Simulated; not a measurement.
## Two structures, one formula

The two ends of one reaction step of CH6GeOS, closed shell (PBE0-D4/def2-TZVP).

A:

```
10
angstrom
Ge -1.5057 -1.2313 0.3181
S 0.9735 -1.5429 0.3641
O 1.2803 1.5055 -0.8260
C 0.2138 1.8628 -1.2517
H 1.3074 -0.2960 -0.0622
H -1.4102 -0.4349 1.6935
H -1.5974 -2.6426 1.0379
H 1.3275 -1.2969 1.6372
H -0.6704 1.1989 -1.2396
H 0.0812 2.8774 -1.6711
```

B:

Ge1  (-0.762, -0.998, 0.304)
S2  (1.158, -1.776, 1.107)
O3  (-0.491, 0.077, -1.081)
C4  (0.299, 1.227, -0.898)
H5  (1.328, 0.973, -0.616)
H6  (-1.469, -0.208, 1.420)
H7  (-1.560, -2.168, -0.270)
H8  (1.287, -0.793, 2.012)
H9  (-0.117, 1.897, -0.133)
H10  (0.327, 1.770, -1.845)
(Å)

Program: an electronic-structure code. Basis: def2-TZVPP. Cores are frozen in the correlated methods. Filled d shells of the heavier atoms are correlated. The def2 sets are not built for correlating such inner shells, so the correlated values are less sure here. B3LYP uses VWN-RPA correlation.

(1) Which structure is lower at CCSD(T), and by how much? (Judge from chemistry; the value comes from the calculation.)

The T1 diagnostic stays at or below 0.014.

## Answers

(1) Computed: B, by 2.751 eV (electronic energy, against the other). By their contacts, A is a complex of GeH₄S ([SH2][GeH2]) + CH₂O ([CH2][O]) and B is CH₆GeOS ([CH3][O][GeH2][SH]).

All methods give the same order:

```
      method  E(B) − E(A) (eV)
       SPW92            -2.718
      PBE-D4            -2.425
     BLYP-D4            -2.198
   r2SCAN-D4            -2.722
      B97M-V            -2.733
     PBE0-D4            -2.689
    B3LYP-D4            -2.444
  r2SCAN0-D4            -2.857
    BHLYP-D4            -2.725
CAM-B3LYP-D4            -2.647
     wB97X-V            -2.793
     wB97M-V            -2.621
      B2PLYP            -2.616
    PBE-QIDH            -2.947
  RPA on PBE            -2.595
          HF            -2.782
         MP2            -2.931
        CCSD            -2.784
     CCSD(T)            -2.751
```

Labels in which every atom is bracketed show which atoms are joined, not bond orders.

For scale, one of the runs: CCSD(T)/def2-TZVPP, 236 basis functions, launched by `dft run in.yaml --threads 8 --pin off --events-out ev --progress --plain --max-ram 19148MiB`. Time: 40 s of wall clock on 8 CPU threads of an Intel Xeon Platinum 8375C; the host was shared. Peak host memory: 4.3 GiB.
